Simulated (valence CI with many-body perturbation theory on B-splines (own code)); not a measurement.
# Pa76+: electric-dipole lines

Level of theory: configuration interaction combined with many-body perturbation theory (CI+MBPT): five valence electrons over a frozen Dirac-Fock core [Ne], radial functions for each j: 11 s, 11 p, 10 d, 8 f, 5 g, 2 h, with the one-electron correlation potential Σ1 (screened to all orders), the two-electron term Σ2, the three-electron term Σ3, Breit, model QED; selected single and double excitations, second order for the rest, scaled by the run's own slope (own B-spline code, finite nucleus).

The last digits are not significant, and no measured levels were compared; by estimate large intervals hold to a few tenths of a per cent, small ones and those within an open d or f shell to about a per cent. Among the levels kept, up to 3300 cm⁻¹ of a level comes from second order outside the variational space, and about a tenth of that is noise between levels of different J, which matters for small intervals.

Lines 1 to 50 of 593 in falling wavelength, among levels below 23535 × 10³ cm⁻¹, chosen from the strongest by gf and those to the six lowest levels. Wavelengths and rates use the calculated energies. Electric multipoles are in the length gauge, E1 and E2 with the static RPA response of the core. Weak lines are less certain than strong ones. Lines between different terms over intervals too small for the method are left out, as are lines whose strength nearly cancels. The highest levels of a list are the least certain.

Levels are named by their leading jj configuration (3d3/2^4 stands for four electrons in 3d with j = 3/2), which in mixed levels can hold well under half, so a name can repeat and another be missing. Letters in brackets count levels of one name in rising energy.

| λ vac (Å) | Upper | Lower | A (s⁻¹) | S (a.u.) |
| --- | --- | --- | --- | --- |
| 67.74 | (3s 3p1/2 3p3/2 3d3/2^2) J=9/2 | (3s^2 3p3/2 3d3/2^2) J=7/2 | 1.14e+10 | 1.75e-02 |
| 60.93 | (3s 3p1/2^2 3d3/2 3d5/2) J=9/2 | (3s^2 3p1/2 3d3/2 3d5/2) J=7/2 [b] | 2.15e+10 | 2.40e-02 |
| 60.32 | (3s 3p1/2^2 3p3/2 3d3/2) J=7/2 | (3s^2 3p1/2 3p3/2 3d3/2) J=5/2 [b] | 1.56e+10 | 1.35e-02 |
| 57.71 | (3s 3p1/2 3p3/2^2 3d3/2) J=9/2 | (3s^2 3p3/2^2 3d3/2) J=7/2 | 2.26e+10 | 2.14e-02 |
| 56.05 | (3p1/2^2 3p3/2^2 3d3/2) J=7/2 | (3s 3p1/2 3p3/2^2 3d3/2) J=5/2 [e] | 1.72e+10 | 1.19e-02 |
| 55.54 | (3s 3p1/2 3p3/2 3d3/2^2) J=7/2 [b] | (3s^2 3p3/2 3d3/2^2) J=7/2 | 2.50e+10 | 1.69e-02 |
| 53.87 | (3s 3p1/2^2 3p3/2 3d5/2) J=9/2 | (3s^2 3p1/2 3p3/2 3d5/2) J=9/2 | 2.13e+10 | 1.64e-02 |
| 53.30 | (3s 3p1/2^2 3p3/2^2) J=5/2 | (3s^2 3p1/2 3p3/2^2) J=5/2 | 1.87e+10 | 8.40e-03 |
| 52.96 | (3s 3p1/2^2 3p3/2 3d5/2) J=7/2 [a] | (3s^2 3p1/2 3p3/2 3d5/2) J=5/2 [b] | 2.10e+10 | 1.23e-02 |
| 52.57 | (3s 3p1/2 3p3/2^2 3d5/2) J=11/2 | (3s^2 3p3/2^2 3d5/2) J=9/2 | 3.82e+10 | 3.28e-02 |
| 51.76 | (3s 3p1/2 3p3/2^2 3d5/2) J=9/2 [b] | (3s^2 3p3/2^2 3d5/2) J=7/2 | 3.76e+10 | 2.57e-02 |
| 51.46 | (3s 3p1/2^2 3d5/2^2) J=9/2 | (3s^2 3p1/2 3d5/2^2) J=9/2 | 3.28e+10 | 2.20e-02 |
| 51.41 | (3s 3p1/2 3p3/2^2 3d5/2) J=7/2 [e] | (3s^2 3p3/2^2 3d5/2) J=5/2 [b] | 4.14e+10 | 2.22e-02 |
| 50.75 | (3s 3p1/2 3p3/2^3) J=5/2 | (3s^2 3p3/2^3) J=3/2 | 3.42e+10 | 1.32e-02 |
| 50.71 | (3s 3p1/2^2 3p3/2^2) J=3/2 | (3s^2 3p1/2 3p3/2^2) J=1/2 | 5.77e+07 | 1.49e-05 |
| 50.61 | (3s 3p1/2^2 3d5/2^2) J=9/2 | (3s^2 3p1/2 3d5/2^2) J=7/2 | 6.33e+10 | 4.05e-02 |
| 50.37 | (3s 3p1/2^2 3p3/2 3d5/2) J=9/2 | (3s^2 3p1/2 3p3/2 3d5/2) J=7/2 [a] | 4.78e+10 | 3.01e-02 |
| 50.34 | (3s 3p1/2^2 3d3/2^2) J=5/2 | (3s^2 3p1/2 3d3/2^2) J=5/2 | 2.96e+10 | 1.12e-02 |
| 50.24 | (3s 3p1/2^2 3p3/2 3d3/2) J=7/2 | (3s^2 3p1/2 3p3/2 3d3/2) J=7/2 | 3.00e+10 | 1.50e-02 |
| 50.21 | (3s 3p1/2^2 3p3/2 3d5/2) J=5/2 [a] | (3s^2 3p1/2 3p3/2 3d5/2) J=5/2 [a] | 3.07e+10 | 1.15e-02 |
| 50.21 | (3s 3p1/2^2 3p3/2^2) J=5/2 | (3s^2 3p1/2 3p3/2^2) J=3/2 | 3.14e+10 | 1.18e-02 |
| 50.14 | (3s 3p1/2^2 3p3/2 3d3/2) J=5/2 [a] | (3s^2 3p1/2 3p3/2 3d3/2) J=5/2 [a] | 2.92e+10 | 1.09e-02 |
| 50.10 | (3p1/2^2 3p3/2^2 3d3/2) J=7/2 | (3s 3p1/2 3p3/2^2 3d3/2) J=7/2 [c] | 3.17e+10 | 1.58e-02 |
| 50.10 | (3s 3p1/2^2 3d5/2^2) J=5/2 | (3s^2 3p1/2 3d5/2^2) J=5/2 | 4.43e+10 | 1.65e-02 |
| 49.64 | (3s 3p1/2^2 3d5/2^2) J=5/2 | (3s^2 3p1/2 3d5/2^2) J=3/2 | 5.38e+10 | 1.95e-02 |
| 49.58 | (3s 3p1/2^2 3d3/2 3d5/2) J=7/2 [a] | (3s^2 3p1/2 3d3/2 3d5/2) J=7/2 [a] | 4.07e+10 | 1.96e-02 |
| 49.32 | (3s 3p1/2^2 3p3/2 3d5/2) J=5/2 [a] | (3s^2 3p1/2 3p3/2 3d5/2) J=3/2 [a] | 4.37e+10 | 1.55e-02 |
| 49.22 | (3s 3p1/2^2 3p3/2^2) J=1/2 | (3s^2 3p1/2 3p3/2^2) J=1/2 | 5.86e+10 | 6.90e-03 |
| 49.10 | (3s 3p1/2 3p3/2^2 3d3/2) J=5/2 [c] | (3s^2 3p3/2^2 3d3/2) J=5/2 | 2.52e+10 | 8.82e-03 |
| 48.74 | (3s 3p1/2^2 3d5/2^2) J=1/2 | (3s^2 3p1/2 3d5/2^2) J=1/2 | 1.01e+11 | 1.16e-02 |
| 48.71 | (3p1/2^2 3p3/2^2 3d3/2) J=5/2 | (3s 3p1/2 3p3/2^2 3d3/2) J=5/2 [c] | 2.67e+10 | 9.16e-03 |
| 48.68 | (3s 3p1/2^2 3p3/2 3d5/2) J=3/2 [b] | (3s^2 3p1/2 3p3/2 3d5/2) J=1/2 | 3.82e+10 | 8.71e-03 |
| 48.67 | (3s 3p1/2^2 3d3/2 3d5/2) J=5/2 [a] | (3s^2 3p1/2 3d3/2 3d5/2) J=7/2 [a] | 2.71e+10 | 9.25e-03 |
| 48.45 | (3s 3p1/2^2 3d3/2 3d5/2) J=9/2 | (3s^2 3p1/2 3d3/2 3d5/2) J=9/2 | 4.06e+10 | 2.28e-02 |
| 48.20 | (3s 3p1/2 3p3/2^2 3d3/2) J=7/2 [c] | (3s^2 3p3/2^2 3d3/2) J=7/2 | 4.33e+10 | 1.92e-02 |
| 48.16 | (3s 3p1/2 3p3/2^2 3d5/2) J=7/2 [d] | (3s^2 3p3/2^2 3d5/2) J=5/2 [a] | 3.53e+10 | 1.56e-02 |
| 48.15 | (3s 3p1/2^2 3d3/2 3d5/2) J=7/2 [a] | (3s 3p1/2^2 3p3/2 3d5/2) J=5/2 [b] | 2.95e+10 | 1.30e-02 |
| 47.94 | (3s 3p1/2^2 3p3/2 3d5/2) J=3/2 [b] | (3s^2 3p1/2 3p3/2 3d5/2) J=3/2 [b] | 4.99e+10 | 1.08e-02 |
| 47.50 | (3s 3p1/2^2 3p3/2 3d5/2) J=3/2 [a] | (3s^2 3p1/2 3p3/2 3d5/2) J=5/2 [a] | 5.45e+10 | 1.15e-02 |
| 47.08 | (3s 3p1/2^2 3d5/2^2) J=3/2 | (3s^2 3p1/2 3d5/2^2) J=5/2 | 8.08e+10 | 1.66e-02 |
| 46.81 | (3s 3p1/2 3p3/2^2 3d5/2) J=5/2 [e] | (3s^2 3p3/2^2 3d5/2) J=5/2 [a] | 2.85e+10 | 8.66e-03 |
| 46.80 | (3s 3p1/2^2 3p3/2^2) J=3/2 | (3s^2 3p1/2 3p3/2^2) J=5/2 | 4.43e+10 | 8.96e-03 |
| 46.68 | (3s 3p1/2^2 3p3/2 3d5/2) J=5/2 [b] | (3s^2 3p1/2 3p3/2 3d5/2) J=7/2 [b] | 4.86e+10 | 1.46e-02 |
| 46.59 | (3s^2 3p1/2 3p3/2 3d3/2) J=1/2 [a] | (3s^2 3p1/2 3p3/2^2) J=1/2 | 1.39e+10 | 1.39e-03 |
| 46.55 | (3s 3p1/2^2 3d3/2^2) J=3/2 | (3s 3p1/2^2 3p3/2 3d3/2) J=5/2 [b] | 7.30e+10 | 1.45e-02 |
| 46.54 | (3s 3p1/2 3p3/2^2 3d5/2) J=3/2 [e] | (3s^2 3p3/2^2 3d5/2) J=5/2 [b] | 4.81e+10 | 9.57e-03 |
| 46.51 | (3s 3p1/2 3p3/2^2 3d5/2) J=5/2 [f] | (3s^2 3p3/2^2 3d5/2) J=5/2 [b] | 3.91e+10 | 1.17e-02 |
| 46.46 | (3s 3p1/2^2 3d3/2 3d5/2) J=7/2 [b] | (3s^2 3p1/2 3d3/2 3d5/2) J=9/2 | 7.33e+10 | 2.90e-02 |
| 46.34 | (3s 3p1/2 3p3/2^2 3d5/2) J=7/2 [b] | (3s^2 3p3/2^2 3d5/2) J=7/2 | 3.40e+10 | 1.33e-02 |
| 46.33 | (3s 3p1/2^2 3d5/2^2) J=7/2 | (3s^2 3p1/2 3d5/2^2) J=9/2 | 7.83e+10 | 3.07e-02 |

Time and hardware: the calculation behind this took 2.6 min on one thread of Arm Neoverse V1. The host was shared, so the time is rough.
